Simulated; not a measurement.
# Ligand exchange: C5H12 + C3H10BN → C4H11N + C4H11B

Gas-phase species: C5H12 (neopentane) `CC(C)(C)C`, singlet; C3H10BN `CC(C)BN`, singlet; C4H11N (tert-butylamine) `CC(C)(C)N`, singlet; C4H11B `CBC(C)C`, singlet. The partners trade CH3 for NH2: C–CH3 and B–NH2 bonds give way to C–NH2 and B–CH3.

Shapes, held fixed at every level: PBE0-D4/def2-TZVP. Flexible molecules stand in one conformer, not always the lowest. Programs: an electronic-structure code. Electronic energies: no zero-point or thermal term.

Estimate ΔE of this reaction.

The highest level, CCSD(T)/CBS estimate, gives ΔE = +158.8 kJ/mol; the levels span +155.1 to +173.9. The column of differences is taken from that level and isn't an error. No measured value is set beside it here. The CBS estimate extrapolates MP2 from def2-TZVPP and def2-QZVPP and adds CCSD(T) − MP2 in the triple-zeta set, cores frozen.

```
               level                   kind  ΔE (kJ/mol)  less CCSD(T)/CBS estimate
       HF/def2-TZVPP           Hartree–Fock       +155.1                       -3.7
r2SCAN-D4/def2-TZVPP               meta-GGA       +157.1                       -1.7
 B3LYP-D4/def2-TZVPP          global hybrid       +159.0                       +0.2
  PBE0-D4/def2-TZVPP          global hybrid       +156.8                       -2.0
        MP2/def2-SVP    perturbation theory       +173.9                      +15.1
      MP2/def2-TZVPP    perturbation theory       +165.5                       +6.7
    CCSD(T)/def2-SVP  coupled cluster or CI       +170.6                      +11.8
CCSD(T)/CBS estimate  coupled cluster or CI       +158.8                        0.0
```

Cost: 27 timed runs behind this (inputs of 15 to 17 atoms) took 3.3 s to 14 min of wall time each (median 18 s), on 2 to 4 threads of AMD EPYC 7R13 or Arm Neoverse V1 (where recorded), plus one NVIDIA H100 GPU for 9 of the runs. Some hosts and some GPUs were shared, so the times are rough. The program was a development build.
